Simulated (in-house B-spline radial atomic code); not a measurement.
Checks on a self-consistent run for Sg+, [Rn] 5f14 6d2 7s2 11g1. Computed with a radial B-spline atomic code at the basis-set limit: Dirac-Hartree-Fock, average of configuration, Fermi nucleus of rms radius 5.96664 fm.

```json
{"orbital": "1s1/2", "q": "2", "ε (Eh)": "-6104.61010", "<1/r>": "162.551", "<r²>": "0.000170397", "small-component weight": "0.17901"}
{"orbital": "2s1/2", "q": "2", "ε (Eh)": "-1216.63204", "<1/r>": "42.6799", "<r²>": "0.00244479", "small-component weight": "0.043542"}
{"orbital": "2p1/2", "q": "2", "ε (Eh)": "-1179.17934", "<1/r>": "42.8606", "<r²>": "0.00161815", "small-component weight": "0.043922"}
{"orbital": "2p3/2", "q": "4", "ε (Eh)": "-886.02874", "<1/r>": "26.9012", "<r²>": "0.00276673", "small-component weight": "0.034523"}
{"orbital": "3s1/2", "q": "2", "ε (Eh)": "-324.86637", "<1/r>": "15.174", "<r²>": "0.01599", "small-component weight": "0.015229"}
{"orbital": "3p1/2", "q": "2", "ε (Eh)": "-307.45725", "<1/r>": "15.1237", "<r²>": "0.0141227", "small-component weight": "0.015243"}
{"orbital": "3p3/2", "q": "4", "ε (Eh)": "-236.92764", "<1/r>": "10.8918", "<r²>": "0.0200791", "small-component weight": "0.012485"}
{"orbital": "3d3/2", "q": "4", "ε (Eh)": "-210.28924", "<1/r>": "10.7721", "<r²>": "0.0148334", "small-component weight": "0.01234"}
{"orbital": "3d5/2", "q": "6", "ε (Eh)": "-197.51025", "<1/r>": "10.0664", "<r²>": "0.0163701", "small-component weight": "0.01172"}
{"orbital": "4s1/2", "q": "2", "ε (Eh)": "-92.09173", "<1/r>": "6.47393", "<r²>": "0.0723016", "small-component weight": "0.0057989"}
{"orbital": "4p1/2", "q": "2", "ε (Eh)": "-83.80436", "<1/r>": "6.37479", "<r²>": "0.0708086", "small-component weight": "0.0057096"}
{"orbital": "4p3/2", "q": "4", "ε (Eh)": "-63.96431", "<1/r>": "4.96546", "<r²>": "0.0948562", "small-component weight": "0.0047071"}
{"orbital": "4d3/2", "q": "4", "ε (Eh)": "-51.07892", "<1/r>": "4.78763", "<r²>": "0.0912122", "small-component weight": "0.0044655"}
{"orbital": "4d5/2", "q": "6", "ε (Eh)": "-47.67942", "<1/r>": "4.53724", "<r²>": "0.098352", "small-component weight": "0.004233"}
{"orbital": "5s1/2", "q": "2", "ε (Eh)": "-23.61915", "<1/r>": "2.93281", "<r²>": "0.291115", "small-component weight": "0.0020498"}
{"orbital": "5p1/2", "q": "2", "ε (Eh)": "-19.99784", "<1/r>": "2.82154", "<r²>": "0.306967", "small-component weight": "0.0019424"}
{"orbital": "5p3/2", "q": "4", "ε (Eh)": "-14.64924", "<1/r>": "2.28933", "<r²>": "0.408493", "small-component weight": "0.0015551"}
{"orbital": "4f5/2", "q": "6", "ε (Eh)": "-30.73892", "<1/r>": "4.30318", "<r²>": "0.086265", "small-component weight": "0.0038634"}
{"orbital": "4f7/2", "q": "8", "ε (Eh)": "-29.77493", "<1/r>": "4.20982", "<r²>": "0.0894494", "small-component weight": "0.0037669"}
{"orbital": "5d3/2", "q": "4", "ε (Eh)": "-9.31104", "<1/r>": "2.07198", "<r²>": "0.480041", "small-component weight": "0.0013183"}
{"orbital": "5d5/2", "q": "6", "ε (Eh)": "-8.51174", "<1/r>": "1.97016", "<r²>": "0.519808", "small-component weight": "0.0012295"}
{"orbital": "6s1/2", "q": "2", "ε (Eh)": "-4.61041", "<1/r>": "1.25935", "<r²>": "1.3291", "small-component weight": "0.00054777"}
{"orbital": "6p1/2", "q": "2", "ε (Eh)": "-3.32748", "<1/r>": "1.15018", "<r²>": "1.56928", "small-component weight": "0.00046881"}
{"orbital": "6p3/2", "q": "4", "ε (Eh)": "-2.30174", "<1/r>": "0.910123", "<r²>": "2.29153", "small-component weight": "0.00031708"}
{"orbital": "5f5/2", "q": "6", "ε (Eh)": "-2.31621", "<1/r>": "1.54638", "<r²>": "0.836664", "small-component weight": "0.00080004"}
{"orbital": "5f7/2", "q": "8", "ε (Eh)": "-2.17227", "<1/r>": "1.50354", "<r²>": "0.883662", "small-component weight": "0.00076331"}
{"orbital": "6d3/2", "q": "0.8", "ε (Eh)": "-0.97679", "<1/r>": "0.656595", "<r²>": "4.34845", "small-component weight": "0.00016543"}
{"orbital": "6d5/2", "q": "1.2", "ε (Eh)": "-0.92596", "<1/r>": "0.61792", "<r²>": "4.81078", "small-component weight": "0.00014596"}
{"orbital": "7s1/2", "q": "2", "ε (Eh)": "-0.89400", "<1/r>": "0.469509", "<r²>": "8.16749", "small-component weight": "8.8311e-05"}
{"orbital": "11g7/2", "q": "0.44444", "ε (Eh)": "-0.01654", "<1/r>": "0.0165751", "<r²>": "8244.1", "small-component weight": "4.426e-07"}
{"orbital": "11g9/2", "q": "0.55556", "ε (Eh)": "-0.01654", "<1/r>": "0.0165762", "<r²>": "8243.76", "small-component weight": "4.4266e-07"}
```

Electron-electron repulsion V_ee = 14124.5213 hartree.

(1) What total energy follows from the eigenvalues?

(2) Does the Dirac virial theorem hold?

(3) What diamagnetic shielding (Lamb formula) and susceptibility (Langevin formula) do the radii give?

## Answers

(1) The eigenvalues count the repulsion twice, so E = Σqε - V_ee = -26598.410 - 14124.521 = -40722.931 hartree; the run printed -40722.931.

(2) For a point nucleus E = -2c²Σq·w, with w the small-component weight. Here Σq·w = 1.0816 and c = 137.0360, so the ratio E/(-2c²Σq·w) is 1.002495; the finite nucleus accounts for the departure from 1.

(3) σ = (α²/3)Σq<1/r> = 1035.63/(3·137.036²) = 18383 ppm, and χ = -0.79199×10⁻⁶·Σq<r²> = -6580×10⁻⁶ cm³/mol with Σq<r²> = 8307.6 bohr². Both are non-relativistic formulas without the paramagnetism of open shells; for so heavy an element the full relativistic shielding is larger by tens of per cent and can be twice as large.

Run time: the calculation behind this took 11 s on one thread (processor not recorded).
